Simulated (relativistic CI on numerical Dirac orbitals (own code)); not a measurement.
**Forbidden transitions in Fr67+**

Method of calculation: Dirac-Coulomb-Breit CI, KLI orbitals optimised for each configuration, a model potential for QED, unscaled Slater integrals (own radial code, finite nucleus).

Configurations in the expansion (outside the closed core [Ne]): 3s²3p⁶3d², 3s²3p⁵3d³, 3s3p⁶3d³, 3s²3p⁶3d4s, 3s²3p⁶3d4p, 3s²3p⁶3d4d, 3s²3p⁵3d²4s, 3s²3p⁶3d4f, 3s²3p⁵3d²4p, 3s²3p⁵3d²4d, 3s3p⁶3d²4s, 3s²3p⁶4s², 3p⁶3d³4p, 3s²3p⁶4s4p, 3s3p⁶3d²4p, 3s²3p⁶3d5s, 3s²3p⁶3d5d, 3s²3p⁶3d5g, 3p⁶3d⁴, 3p⁵3d⁵, 3p⁵3d⁴4s, 3p⁶3d³4s, 3p⁵3d³4s², 3s²3p⁶4s4d, 3s²3p⁵4s²4d, 3s²3p⁶4p², 3s²3p⁵4s4p², 3s3p⁶3d4s², 3s3p⁶4s²4p, 3s3p⁶4s²4d. Double excitations out of closed p, d and f shells are left out; levels of such configurations are missing from the list, as are those of other unlisted configurations, and high levels can miss mixing partners. These lack a partner that the ground configuration has and come out too high: 3s²3p⁵3d²4p, 3s²3p⁵3d²4d.

```tsv
λ vac (Å)	Lower	Upper	Type	A (s⁻¹)	E lower (10³ cm⁻¹)	E upper (10³ cm⁻¹)
4.0628	3s²3p⁶3d² ³F2 [1]	3s²3p⁶3d4s ³D2 [164]	E2	4.81e+10	0.0	24613.6
4.0647	3s²3p⁶3d² ³F2 [1]	3s²3p⁶3d4s ³D1 [163]	E2	3.92e+10	0.0	24602.2
4.1041	3s²3p⁶3d² ³P0 [2]	3s²3p⁶3d4s ³D2 [164]	E2	1.35e+10	247.9	24613.6
4.2834	3s²3p⁶3d² ³F3 [3]	3s²3p⁶3d4s ³D2 [164]	E2	3.03e+10	1267.9	24613.6
4.2855	3s²3p⁶3d² ³F3 [3]	3s²3p⁶3d4s ³D1 [163]	E2	3.29e+10	1267.9	24602.2
4.3029	3s²3p⁶3d² ³P2 [4]	3s²3p⁶3d4s ³D2 [164]	E2	1.18e+10	1373.5	24613.6
4.3050	3s²3p⁶3d² ³P2 [4]	3s²3p⁶3d4s ³D1 [163]	E2	3.74e+10	1373.5	24602.2
4.3091	3s²3p⁶3d² ¹G4 [5]	3s²3p⁶3d4s ³D2 [164]	E2	5.97e+10	1407.0	24613.6
4.3152	3s²3p⁶3d² ³P1 [6]	3s²3p⁶3d4s ³D1 [163]	E2	3.04e+10	1428.1	24602.2
7.8118	3s3p⁶3d³ ⁵F1 [96]	3p⁶3d⁴ ³F3 [162]	E2	1.32e+09	11197.3	23998.5
7.8295	3s3p⁶3d³ ⁵F1 [96]	3p⁶3d⁴ ⁵D2 [161]	E2	2.46e+09	11197.3	23969.5
7.8445	3s3p⁶3d³ ⁵F3 [116]	3p⁶3d⁴ ⁵D3 [168]	E2	2.50e+09	12393.0	25140.8
7.8613	3s3p⁶3d³ ⁵F3 [116]	3p⁶3d⁴ ³H4 [167]	E2	1.67e+09	12393.0	25113.5
7.8645	3s3p⁶3d³ ³D2 [98]	3p⁶3d⁴ ³F3 [162]	E2	2.17e+09	11283.1	23998.5
7.8833	3s3p⁶3d³ ⁵F2 [117]	3p⁶3d⁴ ⁵D2 [165]	E2	3.38e+09	12403.3	25088.2
7.9160	3s3p⁶3d³ ⁵P1 [118]	3p⁶3d⁴ ⁵D2 [165]	E2	1.88e+09	12455.5	25088.2
7.9160	3s3p⁶3d³ ³D2 [98]	3p⁶3d⁴ ³F4 [160]	E2	3.31e+09	11283.1	23915.7
7.9244	3s3p⁶3d³ ³G4 [119]	3p⁶3d⁴ ³H4 [167]	E2	1.73e+09	12494.4	25113.5
7.9322	3s3p⁶3d³ ⁵F1 [96]	3p⁶3d⁴ ⁵D1 [159]	E2	3.82e+09	11197.3	23804.2
7.9956	3s3p⁶3d³ ³F2 [121]	3p⁶3d⁴ ³H4 [167]	E2	2.65e+09	12606.6	25113.5
8.7218	3s3p⁶3d³ ³G5 [120]	3p⁶3d⁴ ³F3 [162]	E2	1.71e+09	12533.0	23998.5
8.7546	3s3p⁶3d³ ⁵F5 [135]	3p⁶3d⁴ ⁵D3 [168]	E2	1.43e+09	13718.3	25140.8
8.7608	3s3p⁶3d³ ⁵F4 [134]	3p⁶3d⁴ ⁵D2 [165]	E2	2.42e+09	13673.7	25088.2
8.7634	3s3p⁶3d³ ⁵F3 [116]	3p⁶3d⁴ ⁵D1 [159]	E2	3.23e+09	12393.0	23804.2
8.7756	3s3p⁶3d³ ⁵F5 [135]	3p⁶3d⁴ ³H4 [167]	E2	1.74e+09	13718.3	25113.5
8.7852	3s3p⁶3d³ ³G5 [120]	3p⁶3d⁴ ³F4 [160]	E2	2.41e+09	12533.0	23915.7
8.8313	3s3p⁶3d³ ³D2 [98]	3p⁶3d⁴ ³P0 [158]	E2	8.60e+09	11283.1	22606.5
8.8557	3s3p⁶3d³ ³G3 [123]	3p⁶3d⁴ ³F4 [160]	E2	1.09e+09	12623.6	23915.7
8.8641	3s3p⁶3d³ ¹G4 [124]	3p⁶3d⁴ ³F4 [160]	E2	1.86e+09	12634.3	23915.7
8.9190	3s3p⁶3d³ ³D3 [128]	3p⁶3d⁴ ³F3 [162]	E2	1.41e+09	12786.4	23998.5
8.9206	3s3p⁶3d³ ³F4 [141]	3p⁶3d⁴ ³H4 [167]	E2	8.53e+08	13903.5	25113.5
16.319	3s²3p⁵3d³ ³H°6 [70]	3s²3p⁵3d³ ³G°5 [127]	M1	2.24e+09	6568.4	12696.2
16.331	3s²3p⁵3d³ ³D°3 [73]	3s²3p⁵3d³ ³F°2 [130]	M1	1.67e+09	6698.8	12822.1
16.401	3s²3p⁵3d³ ³I°7 [40]	3s²3p⁵3d³ ³I°6 [105]	M1	2.16e+09	5342.5	11439.8
16.484	3s²3p⁵3d³ ⁵G°6 [39]	3s²3p⁵3d³ ³G°5 [100]	M1	1.73e+09	5276.0	11342.7
16.492	3s²3p⁵3d³ ³F°4 [75]	3s²3p⁵3d³ ³F°3 [133]	M1	2.21e+09	6869.7	12933.1
16.561	3s²3p⁵3d³ ⁵G°5 [37]	3s²3p⁵3d³ ⁵G°4 [97]	M1	8.61e+08	5240.1	11278.3
16.608	3s²3p⁵3d³ ³G°5 [71]	3s²3p⁵3d³ ³G°5 [127]	M1	1.12e+09	6674.9	12696.2
16.703	3s²3p⁵3d³ ³G°5 [42]	3s²3p⁵3d³ ³G°5 [100]	M1	4.85e+08	5355.8	11342.7
16.752	3s²3p⁵3d³ ³H°6 [48]	3s²3p⁵3d³ ³I°6 [105]	M1	1.11e+09	5470.5	11439.8
16.844	3s²3p⁵3d³ ³G°5 [71]	3s²3p⁵3d³ ³F°4 [122]	M1	9.02e+08	6674.9	12611.8
16.885	3s²3p⁵3d³ ³G°5 [42]	3s²3p⁵3d³ ⁵G°4 [97]	M1	8.30e+08	5355.8	11278.3
17.480	3s²3p⁵3d³ ¹H°5 [58]	3s²3p⁵3d³ ³I°6 [105]	M1	3.52e+08	5719.2	11439.8
17.783	3s²3p⁵3d³ ¹H°5 [58]	3s²3p⁵3d³ ³G°5 [100]	M1	4.60e+08	5719.2	11342.7
17.924	3s²3p⁵3d³ ³F°4 [77]	3s²3p⁵3d³ ³F°4 [122]	M1	1.18e+09	7032.6	12611.8
```

Terms are leading LS components. Brackets give the number of a level in order of energy, since labels repeat. The list gives strong lines, with weight on those to low levels, among the lowest 400 of 2053 levels, so that lines to higher ones, which can be the strongest, are missing. Levels whose partners in the same complex of configurations lie outside the list can be far off, and so can their lines. Rates are taken at the computed energies, electric ones in the length gauge.

At this charge energies of transitions that change n are usually good to better than 1 %, and those within a shell (Δn = 0) to a few per cent.

LS names give the leading component of a level, which can be under half, so a name can repeat, a term be missing and a line seem to break the LS rules.

Cost: the run behind this took 2.8 s (wall time) on one thread of Arm Neoverse V2. The host was shared with other jobs.
